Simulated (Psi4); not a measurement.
F$_{3}$Sc, charge +1, quartet, geometry from GFN2-xTB of the parent state (such geometries of metal compounds can be far from the true shape) (a state made from the parent by changing its charge; the spin is typed, not shown lowest).

Psi4 was given this input:
```
memory 2 GB

molecule {
1 4
Sc    0.00000000   -0.00000000    0.00000000
F    -1.49196408   -0.92465244    0.06317319
F    -0.00096259    1.62400390   -0.66898447
F     1.49292667   -0.69935146    0.60581128
}

set {
  basis 3-21g
  reference uks
}

energy('b3lyp')
print_variables()
```

**Question.** What does this run give for the number of basis functions, <S^2>, nuclear repulsion energy, total energy?

**Answer.** 
```json
{
  "number_of_basis_functions": "56",
  "<S^2>": "3.757",
  "nuclear_repulsion_energy": "213.0982 Eh",
  "total_energy": "-1054.4582 Eh"
}
```

These values belong to the state on which the SCF converged, which isn't shown to be the lowest.
